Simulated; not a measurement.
Relaxation path of N(SiH3)3 (start shape: trigonal planar). Method: B3LYP (VWN5)-D3(BJ)/def2-TZVP, restricted.

```xyz
13

N      0.0000     0.0000     0.0000
Si     1.8771     0.0000     0.0000
H      2.3711     0.0000     1.3951
H      2.3711    -1.2082    -0.6976
H      2.3711     1.2082    -0.6976
Si    -0.9385     1.6256     0.0000
H     -1.1856     2.0534    -1.3951
H     -2.2319     1.4493     0.6976
H     -0.1392     2.6575     0.6976
Si    -0.9385    -1.6256     0.0000
H     -1.1856    -2.0534    -1.3951
H     -0.1392    -2.6575     0.6976
H     -2.2319    -1.4493     0.6976
```
Charge 0, spin multiplicity 1.

Energy above the end point at the optimiser's evaluations (trial steps that it rejected included):

```
evaluation | kcal/mol
        1 | ############################## 14.08
        2 | ###### 2.79
        3 |  0.22
        4 |  0.03
        5 |  0.02
        6 |  0.01
        7 |  0.00
        8 |  0.00
        9 |  0.00
       10 |  0.00
```

Distances along the way (Å):

```json
[
 {"evaluation": "1", "N1–Si6": "1.88", "N1–Si10": "1.88", "N1–Si2": "1.88"},
 {"evaluation": "2", "N1–Si6": "1.80", "N1–Si10": "1.80", "N1–Si2": "1.80"},
 {"evaluation": "4", "N1–Si6": "1.74", "N1–Si10": "1.74", "N1–Si2": "1.74"},
 {"evaluation": "6", "N1–Si6": "1.74", "N1–Si10": "1.74", "N1–Si2": "1.74"},
 {"evaluation": "8", "N1–Si6": "1.74", "N1–Si10": "1.74", "N1–Si2": "1.74"},
 {"evaluation": "10", "N1–Si6": "1.74", "N1–Si10": "1.74", "N1–Si2": "1.74"}
]
```

Outcome: the intended bonds are there, in a shape that is trigonal planar; first-order saddle, 70i cm⁻¹ (Cs). The symmetry of the start probably held the run here. Following the imaginary mode down leads 0.50 kcal/mol lower, to a minimum (same bonds, trigonal planar; C3h).
